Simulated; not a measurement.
U9+, 83 electrons, occupied as [Kr] 4d10 4f14 5s2 5p5 5d10 6s2 6p4 (not the ground configuration). Calculated with a radial shooting solver on a logarithmic mesh with Libxc functionals: scalar-relativistic Kohn-Sham, PBE, spin-polarised, spherical densities, finite nucleus; open shells are filled with parallel spins first (spin-orbit coupling, left out, can overturn this in heavy ions); Fermi nuclear charge, rms radius 5.8571 fm.

Normalised radial functions P(r) = r R(r), r in bohr:

```
   r/bohr * 6s down (the largest magnitude, 0.984, reaches the edge; | marks zero)
 0.001124                             | *
 0.001499                             |  *
 0.001999                             |  *
 0.002666                             |   *
 0.003556                             |   *
 0.004743                             |   *
 0.006275                             |   *
  0.00837                             |  *
  0.01116                             | *
  0.01489                             *
  0.01986                           * |
  0.02649                        *    |
  0.03533                       *     |
  0.04712                        *    |
  0.06284                             *
  0.08382                             |     *
   0.1118                             |        *
   0.1491                             |  *
   0.1989                     *       |
   0.2652                 *           |
   0.3538                            *|
   0.4718                             |              *
   0.6243                             |             *
   0.8327                      *      |
    1.111  *                          |
    1.481  *                          |
    1.976               *             |
    2.635                         *   |
    3.514                             *
    4.687                             *
```

6s down: eigenvalue -161.20 eV, 5 radial nodes at r = 0.0154, 0.0633, 0.162, 0.357, 0.767 bohr, <r> = 1.33 bohr, 90 % of the charge inside 1.85 bohr.

The run behind this took 0.38 s on one thread (processor not recorded).
